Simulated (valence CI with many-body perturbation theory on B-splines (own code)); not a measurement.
# Mt⁶⁹⁺: magnetic and hyperfine properties of the levels

Computed by relativistic CI+MBPT: four valence electrons over a frozen Dirac-Fock core [Kr], a basis of 7 s, 7 p, 8 d, 6 f, 4 g, 1 h functions for each j, with the one-electron correlation potential Σ1, the two-electron term Σ2, the three-electron term Σ3, Breit, model QED; selected CI, second order for the rest, scaled by the run's own slope (own B-spline code, finite nucleus).

No measured spectrum was set against this ion. As an estimate, large intervals hold to a few tenths of a per cent, small ones and those within an open d or f shell to about a per cent. Excitations out of the core, of the other parity, are not computed and may begin above about 242 eV (a cautious bound); beyond it only levels of the ground parity were kept, without lifetimes.

A/g_I is the dipole constant over the nuclear g factor μ/I (μ in nuclear magnetons, uniformly magnetised nucleus), B/Q the quadrupole constant per barn. Both hold the static response of the core; the bare values leave it out. Large factors of s and p1/2 electrons are usually good to 5 to 10 %; those of open d and f shells near neutrality can be off by tens of per cent, and small factors of p3/2, d and f electrons come from cancelling terms and can be off by a factor of two or in sign, in half-filled shells by more. B is blank for J = 1/2, where it vanishes, and for nearly pure S terms. Energies count from the lowest level. Levels with J = 0 are left out.

Levels are named by their leading jj configuration (3d3/2^4 stands for four electrons in 3d with j = 3/2), which in mixed levels can hold well under half, so a name can repeat and another be missing. Letters in brackets count levels of one name in rising energy.

```tsv
Level	E (× 10³ cm⁻¹)	g	A/g_I (MHz)	A/g_I bare	B/Q (MHz/b)	B/Q bare
(4d3/2^3 4d5/2) J=1	1065.3	1.490	-21800	-16500	20800	19700
(4d3/2^3 4d5/2) J=4	1133.2	1.044	80000	81200	-6360	-7910
(4d3/2^3 4d5/2) J=2	1155.5	1.161	53300	55600	106000	103000
(4d3/2^3 4d5/2) J=3	1170.4	1.081	72200	73800	82200	78900
(4d3/2^2 4d5/2^2) J=2 [a]	2173.8	1.358	4440	8340	42500	41100
(4d3/2^2 4d5/2^2) J=4 [a]	2198.1	1.124	62000	64000	-45000	-44500
(4d3/2^2 4d5/2^2) J=3 [a]	2207.0	1.195	44700	47300	16000	15200
(4d3/2^2 4d5/2^2) J=5	2226.8	1.080	70600	72100	66900	64000
(4d3/2^2 4d5/2^2) J=6	2245.7	1.058	76300	77700	87400	83500
(4d3/2^2 4d5/2^2) J=1	2258.0	1.009	90200	91200	18300	17500
(4d3/2^2 4d5/2^2) J=3 [b]	2267.4	1.028	84900	86100	11000	10500
(4d3/2^2 4d5/2^2) J=4 [b]	2277.8	1.029	82000	83000	-8830	-7830
(4d3/2^2 4d5/2^2) J=2 [b]	2286.2	1.058	76100	77400	50600	48800
(4d3/2^2 4d5/2^2) J=2 [c]	2354.1	0.945	104000	104000	-16000	-15800
(4d3/2^2 4d5/2^2) J=4 [c]	2381.3	1.162	53100	55400	129000	125000
(4d3/2^2 4d5/2^2) J=2 [d]	2456.7	1.067	75800	77300	-69200	-66400
(4d3/2 4d5/2^3) J=4 [a]	3311.4	1.183	47000	49400	-91900	-89100
(4d3/2 4d5/2^3) J=3 [a]	3315.6	1.244	30000	32900	14300	14400
(4d3/2 4d5/2^3) J=1 [a]	3343.5	1.096	60500	61800	28600	26900
(4d3/2 4d5/2^3) J=5	3356.1	1.130	59800	61800	-57400	-55700
(4d3/2 4d5/2^3) J=6	3359.7	1.084	69300	70800	115000	112000
(4d3/2 4d5/2^3) J=2 [a]	3397.4	1.042	81500	82700	60800	57800
(4d3/2 4d5/2^3) J=3 [b]	3408.0	1.079	70900	72400	17900	18300
(4d3/2 4d5/2^3) J=1 [b]	3486.7	1.361	10700	15000	-60000	-57400
(4d3/2 4d5/2^3) J=3 [c]	3489.4	1.052	77100	78400	109000	104000
(4d3/2 4d5/2^3) J=4 [b]	3490.8	1.049	77700	78900	109000	106000
(4d3/2 4d5/2^3) J=2 [b]	3505.3	1.114	63600	65400	-146000	-140000
```

Time and hardware: the calculation behind this took 40 s on one thread of Intel Xeon at 2.3 GHz. The host was shared, so the time is rough.
